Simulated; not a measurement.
Reactions of `CC(C)[O][Mg][Cl]`.

Isolated molecules relaxed with PBE0-D4/def2-TZVP; ΔE leaves out vibrations. CCSD(T)/CBS adds triple-zeta CCSD(T) − MP2 to the extrapolated MP2 energy (def2 sets, frozen cores). This one scheme is used for every species, atoms too. For atomizations the MP2-based limit and the directly extrapolated one differ by several kJ/mol either way, and by 10 to 25 for some Ge, Se and Sn compounds, so smaller differences from it don't rank the levels. Functionals use def2-TZVPP. No spin–orbit coupling; open shells (•) take unrestricted orbitals. Spin–orbit coupling would lower the free atoms: a little for C, Cl, O. For Mg outer-core shells are correlated without core-valence functions, so the limit isn't a true one: a few kJ/mol of doubt a bond, and 10 to 20 or more in all where bonds break to atoms. One conformer a species, not always the lowest.

```
                                                                  reaction  CCSD(T)/CBS(def2) (kJ/mol)
            2 `CC(C)[O][Mg][Cl]` → `[Cl][Mg][Cl]` + `CC(C)[O][Mg][O]C(C)C`                           4
`CC(C)[O][Mg][Cl]` + `F[SiH]1CO1` → `CC(C)[O][MgH]` + `F[Si@H]1O[C@@H]1Cl`                         257
                              `CC(C)[O][Mg][Cl]` → `[OH][Mg][Cl]` + `C=CC`                          69
         `CC(C)[O][Mg][Cl]` + `CC[Si]O` → `C[CH2][Mg][Cl]` + `CC(C)O[Si]O`                         -21
                            `CC(C)[O][Mg][Cl]` → `[Mg][Cl]`• + `CC(C)[O]`•                           ?
                   `CC(C)[O][Mg][Cl]` → 3 C• + Cl• + 7 H• + Mg (atom) + O•                           ?
          `CC(C)[O][Mg][Cl]` + `O[SiH3]` → `CC(C)[O][Mg][OH]` + `[SiH3]Cl`                          74
                              `CC(C)[O][Mg][Cl]` → `[MgH][Cl]` + `CC(C)=O`                           ?
                           `CC(C)[O][Mg][Cl]` + H₂ → `CC(C)[O][MgH]` + HCl                         181
```

**Question.** Fill in the missing values. (An estimate is asked.)

**Answer.** Computed: `CC(C)[O][Mg][Cl]` → `[Mg][Cl]`• + `CC(C)[O]`•: +437.3 kJ/mol; `CC(C)[O][Mg][Cl]` → 3 C• + Cl• + 7 H• + Mg (atom) + O•: +4913.9 kJ/mol; `CC(C)[O][Mg][Cl]` → `[MgH][Cl]` + `CC(C)=O`: +193.4 kJ/mol.

Largest T1 diagnostic: 0.017, for `CC(C)[O]`•.

Wall times of runs on species here (2 to 23 atoms): PBE0-D4/def2-TZVPP single point (20 runs), 0.05 to 7 s each on 2 to 4 threads, plus one NVIDIA H100 GPU for one of the runs; PBE0-D4/def2-TZVP relaxation (20 runs), 0.15 to 79 s each on 2 to 4 threads, plus one NVIDIA H100 GPU for one of the runs; CCSD(T)/def2-TZVPP single point (20 runs), 0.1 s to 20 min each on 2 to 4 threads, plus one NVIDIA H100 GPU for one of the runs; PBE0-D4/def2-TZVP vibrational analysis (19 runs), 0.15 s to 4.6 min each on 2 to 4 threads. They ran on various AMD EPYC and Arm Neoverse processors (where recorded). Some hosts and some GPUs were shared, so the times are rough. The program was a development build.
